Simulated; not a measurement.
Two structures of CH$_{4}$F$_{2}$Si, singlet, reached by relaxing down either side of one saddle point (PBE0-D4/def2-TZVP). Energies are electronic, without zero-point energy. Basis: def2-TZVPP and def2-QZVPP; cores frozen in the correlated methods. Extrapolation: Hartree–Fock as exp(−7.88 √X), correlation as X^−2.97. First:

```tsv
atom	x (Å)	y (Å)	z (Å)
Si1	-0.4227	-0.0746	0.7361
H2	0.1205	-1.0341	1.7190
C3	0.5281	0.0464	-0.8343
H4	0.5591	-0.9220	-1.3396
F5	-0.4858	1.3509	1.4392
F6	-1.9236	-0.5011	0.4264
H7	0.0688	0.7722	-1.5096
H8	1.5555	0.3622	-0.6371
```

Second:

| atom | x (Å) | y (Å) | z (Å) |
| --- | --- | --- | --- |
| Si1 | -0.4525 | 0.5400 | 0.1990 |
| H2 | 0.1424 | -1.9519 | 1.5553 |
| C3 | 0.3626 | 0.7661 | -1.2443 |
| H4 | 0.5288 | -1.9062 | 0.9146 |
| F5 | 0.0225 | 0.9929 | 1.6299 |
| F6 | -1.8650 | -0.1285 | 0.3887 |
| H7 | -0.0646 | 0.4308 | -2.1791 |
| H8 | 1.3258 | 1.2567 | -1.2640 |

Task: Which bonds change from the first to the second?

Result: CH₄F₂Si ([CH3][SiH]([F])[F]) → CH₂F₂Si ([CH2][Si]([F])[F]) + H₂; bonds formed: H2–H4; bonds broken: Si1–H2, C3–H4.

Task: Give the saddle point's structure and its height above each. (To be estimated.)

Result: The calculation gives: 3.990 eV above the first and 0.865 eV above the second (CCSD(T) at an estimated basis limit (MP2 extrapolated from triple and quadruple zeta, plus CCSD(T) − MP2 in triple zeta)).
| atom | x (Å) | y (Å) | z (Å) |
| --- | --- | --- | --- |
| Si1 | -0.4471 | 0.2404 | 0.4626 |
| H2 | 0.1242 | -1.3268 | 1.0081 |
| C3 | 0.4502 | 0.3413 | -0.9917 |
| H4 | 0.5184 | -1.0688 | 0.1773 |
| F5 | -0.0275 | 0.9578 | 1.7989 |
| F6 | -1.9594 | -0.1901 | 0.5268 |
| H7 | -0.0172 | 0.1139 | -1.9434 |
| H8 | 1.3583 | 0.9324 | -1.0386 |

T1 diagnostic: at most 0.014.

Labels in which every atom is bracketed show which atoms are joined, not bond orders.

For scale, one of the runs: CCSD(T)/def2-TZVPP, 191 basis functions, launched by `dft run in.yaml --threads 2 --pin off --events-out ev --progress --plain --max-ram 4352MiB`. The run took 25 s on 2 CPU threads of an AMD EPYC 9R45 (shared host), with 2.2 GiB of host memory at its peak.
